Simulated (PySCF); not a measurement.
Species: C₉H₁₀O.
Atom-mapped SMILES: `[CH3:1][C:2]#[C:3][C:4]1=[CH:5][C:6]([O:7][CH3:8])=[CH:9][CH2:10]1` (hydrogens: H11, H12, H13 on C1; H14 on C5; H15, H16, H17 on C8; H18 on C9; H19, H20 on C10)

Cartesian coordinates in Å at the PBE0-D3(BJ)/def2-SVP level; atoms count from 1:
```
atom  x, y, z in Å
C1     4.8919    0.2441   -0.3720
C2     3.4492    0.1051   -0.4591
C3     2.2387   -0.0029   -0.5224
C4     0.8357   -0.1517   -0.6291
C5    -0.1219    0.3432    0.1987
C6    -1.4293   -0.0602   -0.3013
O7    -2.5281    0.3198    0.3632
C8    -3.7517   -0.0983   -0.1751
C9    -1.2954   -0.8021   -1.4327
C10    0.1619   -0.9228   -1.7364
H11    5.2013    0.5457    0.6409
H12    5.3998   -0.7041   -0.6097
H13    5.2638    1.0063   -1.0757
H14    0.0336    0.9451    1.0935
H15   -4.5436    0.2929    0.4758
H16   -3.8941    0.2932   -1.1981
H17   -3.8190   -1.2003   -0.2094
H18   -2.0860   -1.2450   -2.0350
H19    0.5136   -1.9704   -1.7474
H20    0.4329   -0.5015   -2.7214
```

Computed with PySCF at PBE0/pcSseg-1, non-relativistic, on one gas-phase PBE0-D3(BJ)/def2-SVP geometry that isn't relaxed in the solvent. The solvent is an IEF-PCM continuum (Bondi radii, 1.10 Å for H, scaled by 1.2). Only the electrostatic response of the medium enters.

| run | E − E(gas) (kJ/mol) | HOMO (eV) | HOMO–LUMO gap (eV) | dipole (D) |
| --- | --- | --- | --- | --- |
| gas | 0.00 | -5.75 | 4.83 | 1.02 |
| P | -22.33 | -5.92 | 4.83 | 1.46 |
| Q | -23.04 | -5.93 | 4.83 | 1.48 |

Problem. The runs were made in acetone and methanol. Which run belongs to which solvent?

Solution. P = acetone, Q = methanol. The dielectric constants are 20.49 (acetone), 32.61 (methanol), and the energy falls further as ε rises. In this model the ground state sees the solvent through ε alone.

Problem. How constant is the ratio of the lowering to (ε − 1)/(2ε + 1)?

Solution. 
```json
{"solvent": "acetone", "(ε − 1)/(2ε + 1)": "0.464", "E − E(gas) (kJ/mol)": "-22.33", "ratio (kJ/mol)": "-48.1", "polarisation term (kJ/mol)": "-25.68"}
{"solvent": "methanol", "(ε − 1)/(2ε + 1)": "0.477", "E − E(gas) (kJ/mol)": "-23.04", "ratio (kJ/mol)": "-48.3", "polarisation term (kJ/mol)": "-26.62"}
```

The ratio changes by +0.4 % in size from acetone to methanol. The polarisation term is half the interaction of the solute with the induced surface charges.

On Arm Neoverse N1, one thread, shared host, this took 61 s. This is the whole shielding run at PBE0/pcSseg-1 in methanol, SCF included.
